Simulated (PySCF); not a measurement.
Telling isomers of C₅H₁₁N₃Si apart by NMR

Level of theory: GIAO PBE0/pcSseg-1 shieldings, GFN2-xTB geometry, in PySCF 2.14 (in vacuum, equivalent nuclei averaged, non-relativistic Hamiltonian, one computed conformer).

References, each an isolated molecule treated in the same way: ¹H, ¹³C vs TMS. Where no couplings were computed, multiplicities follow the n + 1 count of equivalent neighbours, and m marks all less simple cases (inequivalent or close neighbours, rings, F or P nearby). Shifts are as computed. Against solution values, carbons near 30 ppm lie about +3 ppm off and those near 130 ppm about +5 ppm. Of 1309 compounds with measured shifts, 239 miss one by over three times the rms of a fit or turn the order of signals round; such compounds aren't used in these exercises. OH and NH positions are gas-phase values without hydrogen bonding to other molecules.

(1) Tabulate the signals of `N[SiH](N)Cn1cccc1`, `CC(C)n1ncc([SiH3])n1`, `Cc1ncnn1[SiH](C)C` and their relative energies.

(2) What is the quickest way to tell CC(C)n1ncc([SiH3])n1 from Cc1ncnn1[SiH](C)C?

(3) What is the quickest way to tell N[SiH](N)Cn1cccc1 from CC(C)n1ncc([SiH3])n1?

(4) What is the quickest way to tell N[SiH](N)Cn1cccc1 from Cc1ncnn1[SiH](C)C?

Results:

(1) 
| SMILES | carbon types | δC | δH | E rel. (kcal/mol) |
| --- | --- | --- | --- | --- |
| N[SiH](N)Cn1cccc1 | 4×CH 1×CH2 | 122.2, 114.7, 40.5 | 6.54 (m, 2H), 6.38 (m, 2H), 5.02 (t, 1H), 3.48 (d, 2H), 0.55 (br s, 4H) | 0.0 |
| CC(C)n1ncc([SiH3])n1 | 1×C 2×CH 2×CH3 | 147.6, 137.4, 57.9, 25.4 | 7.87 (s, 1H), 4.89 (sept, 1H), 4.51 (s, 3H), 1.60 (d, 6H) | 45.7 |
| Cc1ncnn1[SiH](C)C | 1×C 1×CH 3×CH3 | 162.7, 158.1, 15.6, -0.9 | 7.91 (s, 1H), 5.44 (sept, 1H), 2.60 (s, 3H), 0.50 (d, 6H) | 1.3 |

Energies are electronic energies at PBE0/pcSseg-1 on these geometries, without zero-point or thermal terms, each for the one conformer computed, which needn't be the lowest.

(2) Both give the same number of carbon signals, but DEPT or the intensities differ. The first has an sp3 CH bonded to N at 57.9 ppm, the second a methyl carbon bonded to Si (CH3) at -0.9 ppm. Their most deshielded carbons lie at 147.6 and 162.7 ppm.

(3) Count the carbon signals: 3 against 4. The first has an sp3 CH2 bonded to N and Si at 40.5 ppm, the second a substituted aromatic carbon next to a ring nitrogen (C) at 137.4 ppm. Their most deshielded carbons lie at 122.2 and 147.6 ppm. In the proton spectra the most deshielded non-exchanging signals are 6.54 (m, 2H) and 7.87 (s, 1H).

(4) Count the carbon signals: 3 against 4. The first has an sp3 CH2 bonded to N and Si at 40.5 ppm, the second a substituted aromatic carbon next to a ring nitrogen (C) at 162.7 ppm. Their most deshielded carbons lie at 122.2 and 162.7 ppm. In the proton spectra the most deshielded non-exchanging signals are 6.54 (m, 2H) and 7.91 (s, 1H).

Timing: 3 timed runs behind this (PBE0/pcSseg-1 NMR shielding; inputs of 20 atoms) took 77 s to 2.4 min of wall time each, on one thread of Arm Neoverse N1 (where recorded). Some hosts were shared, so the times are rough.
